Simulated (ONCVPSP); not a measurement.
Pseudopotential generation for indium (In): ONCV, PBEsol, scalar-relativistic.

indium, optimised norm-conserving Vanderbilt (ONCV), made with ONCVPSP 4.0.1 (PBEsol, scalar-relativistic). Core [Ar] 3d10 4s2, reference 4p6 4d10 5s1 (charge +2). Waves: 5s: rc 1.60 bohr, ncon 4, nbas 8, qcut 4.6 1/bohr, local; 4p: rc 1.60 bohr, ncon 4, nbas 8, qcut 8.2 1/bohr, 2 projectors, debl 2.5 Ha; 4d: rc 1.80 bohr, ncon 5, nbas 10, qcut 9.6 1/bohr, 1 projector. Local part: the s channel. Core correction: none.

Task: Does this generation succeed?

Result: No. ONCVPSP 4.0.1 stopped with "optimize: ERROR ps0norm > uunorm, code will stop": the continuity conditions at rc already need more norm inside rc than the all-electron wave has, so norm conservation cannot be met. It happened in the s channel.

Run time: the ONCVPSP run behind this lasted 0.27 s of wall time on one thread (processor not recorded).
